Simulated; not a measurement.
Results of a calculation; reference values are marked as such.
The thorium ion Th+, configuration [Rn] 5f1 6d1 7d1 (not the ground configuration). Level of theory: Dirac Kohn-Sham, PBEsol, spin-unpolarised, spherical densities, point nucleus; open shells fill j = l - 1/2 first (a radial shooting solver on a logarithmic mesh with Libxc functionals).

Unscreened Slater integrals over Kohn-Sham orbitals (eV). Large and small components are both included. Empty in this configuration: 6d5/2.

| integral | value |
|---|---|
| F0(7d3/2,7d3/2) | 3.1107 |
| F2(7d3/2,7d3/2) | 1.7471 |
| F0(7d3/2,5f5/2) | 4.0673 |
| F2(7d3/2,5f5/2) | 0.55644 |
| G1(7d3/2,5f5/2) | 0.20602 |
| G3(7d3/2,5f5/2) | 0.17934 |
| F0(7d3/2,6d3/2) | 3.8966 |
| F2(7d3/2,6d3/2) | 0.91469 |
| G0(7d3/2,6d3/2) | 0.21560 |
| G2(7d3/2,6d3/2) | 0.28045 |
| F0(7d3/2,6p3/2) | 4.0278 |
| F2(7d3/2,6p3/2) | 0.67541 |
| G1(7d3/2,6p3/2) | 0.42024 |
| G3(7d3/2,6p3/2) | 0.28636 |
| F0(7d3/2,6d5/2) | 3.8802 |
| F2(7d3/2,6d5/2) | 0.94760 |
| G2(7d3/2,6d5/2) | 0.28295 |
| G4(7d3/2,6d5/2) | 0.23449 |
| F0(5f5/2,5f5/2) | 15.160 |
| F2(5f5/2,5f5/2) | 7.3038 |
| F4(5f5/2,5f5/2) | 4.6731 |
| F0(5f5/2,6d3/2) | 10.261 |
| F2(5f5/2,6d3/2) | 3.9116 |
| G1(5f5/2,6d3/2) | 3.0164 |
| G3(5f5/2,6d3/2) | 2.1081 |
| F0(5f5/2,6p3/2) | 13.352 |
| F2(5f5/2,6p3/2) | 6.2483 |
| G2(5f5/2,6p3/2) | 4.6995 |
| G4(5f5/2,6p3/2) | 3.3677 |
| F0(5f5/2,6d5/2) | 9.9428 |
| F2(5f5/2,6d5/2) | 3.6765 |
| F4(5f5/2,6d5/2) | 2.0784 |
| G1(5f5/2,6d5/2) | 2.7113 |
| G3(5f5/2,6d5/2) | 1.9167 |
| G5(5f5/2,6d5/2) | 1.4124 |
| F0(6d3/2,6d3/2) | 8.6064 |
| F2(6d3/2,6d3/2) | 4.5774 |
| F0(6d3/2,6p3/2) | 9.9400 |
| F2(6d3/2,6p3/2) | 4.8287 |
| G1(6d3/2,6p3/2) | 5.4415 |
| G3(6d3/2,6p3/2) | 3.4076 |
| F0(6d3/2,6d5/2) | 8.4341 |
| F2(6d3/2,6d5/2) | 4.4775 |
| G2(6d3/2,6d5/2) | 4.4695 |
| G4(6d3/2,6d5/2) | 2.9805 |
| F0(6p3/2,6p3/2) | 12.442 |
| F2(6p3/2,6p3/2) | 6.8140 |
| F0(6p3/2,6d5/2) | 9.6578 |
| F2(6p3/2,6d5/2) | 4.5724 |
| G1(6p3/2,6d5/2) | 4.9531 |
| G3(6p3/2,6d5/2) | 3.1111 |
| F0(6d5/2,6d5/2) | 8.2735 |
| F2(6d5/2,6d5/2) | 4.3955 |
| F4(6d5/2,6d5/2) | 2.9295 |

Cost: the calculation behind this took 0.19 s (wall time) on one thread (processor not recorded).
